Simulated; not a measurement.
These are PBE-D3(BJ)/def2-SVP values and carry that method's errors. Gas-phase values, no solvent. One relaxed conformer stands for a flexible species; it need not be the lowest.  In the def2 sets, heavy atoms carry core potentials.

Reference species: football cage [(HSn)11(trifluoromethylSn)O14(OH)6]2+, six-coordinate site (charge +2, multiplicity 1).

```json
{
 "LUMO": "-8.40 eV",
 "vertical electron affinity (Delta-SCF)": "6.94 eV",
 "HOMO–LUMO gap": "3.48 eV"
}
```

After one change: the LUMO increases by 0.17 eV; the vertical electron affinity (Delta-SCF) drops by 0.15 eV; the HOMO–LUMO gap falls by 1.01 eV.

### Question
Which change was made? The new species is one of these.
(A) football cage [(HSn)11(n-butylSn)O14(OH)6]2+, six-coordinate site
(B) football cage [(HSn)11(allylSn)O14(OH)6]2+, six-coordinate site
(C) football cage [(HSn)11(benzylSn)O14(OH)6]2+, six-coordinate site
(D) football cage [(HSn)11(tert-butylSn)O14(OH)6]2+, six-coordinate site

### Answer
B, football cage [(HSn)11(allylSn)O14(OH)6]2+, six-coordinate site
